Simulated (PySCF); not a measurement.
## Vertical ionisation of several complexes

Computed with PySCF 2.14.0, PBE, def2-SVP on the ligands and scalar-relativistic core potentials on the metal (def2; Stuttgart 1997 for actinides; CRENBL for Ra), no spin-orbit coupling, vacuum. One electron is taken off at the relaxed geometry; the lower of the one or two spin states computed is given. Charges are Mulliken's.

```csv
compound,state,point group,M–first ligand (Å),ionisation energy (eV),−ε(HOMO) (eV),state after,change of charge on M (e),spin on M after (e)
TlH,singlet,C∞v,1.943,7.91,4.71,doublet,0.67,0.33
Ra(NC)2,singlet,C2v,2.577,8.35,5.73,doublet,0.35,0.02
ThOSe,singlet,Cs,1.871,7.82,4.85,doublet,0.56,0.06
Ra(SH)2,singlet,"C2, nearly C2v",2.942,7.39,4.85,doublet,0.40,0.01
```

(1) What follows for compound Bi(CH3)I2, state singlet, point group Cs, M–first ligand (Å) 2.298?

One start shape was tried for each compound. Distances are means of the shortest metal–ligand contacts. Open shells may have lower solutions than those found. Unstable modes were found for Ra(NC)2. Ligands: NC cyanide bound by N. Where the spin on M lies well between 0 and 1 the hole is shared, which such functionals overdo.

Answers

(1) ionisation energy (eV): 8.47, −ε(HOMO) (eV): 6.04, state after: doublet, change of charge on M (e): 0.12, spin on M after (e): 0.03.

Cost: 17 timed runs behind this (inputs of 2 to 7 atoms) took 0.3 s to 2 min of wall time each (median 13 s), on 2 to 4 threads of various Arm Neoverse and Intel Xeon processors. The hosts were shared with other jobs, which can slow a run.
